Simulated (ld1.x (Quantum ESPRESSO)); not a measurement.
**Transferability test, ultrasoft potential for Cu**

Cu, ultrasoft, made with ld1.x (Quantum ESPRESSO) 7.5 (BLYP, scalar-relativistic). Core [Ne] 3s2, reference 3p6 3d10 4s1 4p0. Waves: 4s (bound): rcut 1.90, rcutus 2.25 bohr; 4s channel at 1.15 Ry: rcut 1.90, rcutus 2.25 bohr; 3p (bound): rcut 1.10, rcutus 1.50 bohr; 4p (bound, empty): rcut 1.10, rcutus 1.50 bohr; 3d (bound): rcut 0.90, rcutus 1.05 bohr; 3d channel at -0.05 Ry: rcut 0.90, rcutus 1.05 bohr. Local part: all-electron potential smoothed inside 1.10 bohr (lloc = -2). Core correction: none. Augmentation charge: PSQ, inside the norm-conserving radii.

Energies are relative to the spin-unpolarised reference configuration 3p6 3d10 4s1 4p0; without spin polarisation the order of configurations can differ from experiment. Not all tests gave a result: test run stopped at test 6 of 7 (negative rho).

```json
{"valence configuration": "3p6 3d10 4s0 4p0", "charge": "+1", "ΔE all-electron (eV)": "8.277", "error AE − PS (meV)": "-4.4"}
{"valence configuration": "3p6 3d9 4s0 4p0", "charge": "+2", "ΔE all-electron (eV)": "29.657", "error AE − PS (meV)": "+1.9"}
{"valence configuration": "3p6 3d8 4s0 4p0", "charge": "+3", "ΔE all-electron (eV)": "68.686", "error AE − PS (meV)": "+31"}
{"valence configuration": "3p6 3d9 4s2 4p0", "charge": "0", "ΔE all-electron (eV)": "1.901", "error AE − PS (meV)": "-18"}
{"valence configuration": "3p5 3d10 4s1 4p0", "charge": "+1", "ΔE all-electron (eV)": "79.410", "error AE − PS (meV)": "-7.5"}
```

Levels in the configuration 3p6 3d9 4s2 4p0:

```
level  all-electron (eV)  pseudo (eV)
   3p            -77.114      -77.183
   3d             -9.427       -9.463
   4s             -5.783       -5.775
```

Run time: the calculation behind this needed 5.1 s (wall time) on one thread (processor not recorded).
